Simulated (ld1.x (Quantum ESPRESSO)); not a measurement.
# Configuration tests for plutonium (Pu) (ultrasoft)

plutonium (Pu), ultrasoft, made with ld1.x (Quantum ESPRESSO) 7.5 (PBE, scalar-relativistic). Core [Xe] 4f14 5d10, reference 5f6 6s2 6p6 6d0 7s2 7p0. Waves: 6s (bound): rcut 1.85, rcutus 2.50 bohr; 7s (bound): rcut 1.85, rcutus 2.50 bohr; 6p (bound): rcut 2.30, rcutus 2.60 bohr; 7p (bound, empty): rcut 2.30, rcutus 2.60 bohr; 6d (bound, empty): rcut 2.95, rcutus 3.30 bohr; 6d channel at 4.1 Ry: rcut 2.95, rcutus 3.30 bohr; 5f (bound): rcut 1.20, rcutus 1.35 bohr; 5f channel at 3.95 Ry: rcut 1.20, rcutus 1.35 bohr. Local part: all-electron potential smoothed inside 2.05 bohr (lloc = -2). Core correction: a·sin(br)/r model core inside 1.25 bohr. Augmentation charge: PSQ, radius 1.25 bohr.

Energies are relative to the spin-unpolarised reference configuration 5f6 6s2 6p6 6d0 7s2 7p0; without spin polarisation the order of configurations can differ from experiment.

```csv
valence configuration,charge,ΔE all-electron (eV),error AE − PS (meV)
5f6 6s2 6p6 6d0 7s1 7p0,+1,6.327,-6.0
5f6 6s2 6p6 6d0 7s0 7p0,+2,18.047,-15
5f5 6s2 6p6 6d0 7s0 7p0,+3,39.710,-2.9
5f5 6s2 6p6 6d0 7s2 7p0,+1,7.162,+42
5f6 6s2 6p6 6d0 7s1.5 7p0,+0.5,2.529,-2.7
5f6 6s2 6p6 6d0 7s0 7p2,0,6.224,-7.3
5f6 6s2 6p6 6d1 7s0 7p0,+1,8.526,-8.6
```

Cost: the calculation behind this took 3.5 s on one thread (processor not recorded).
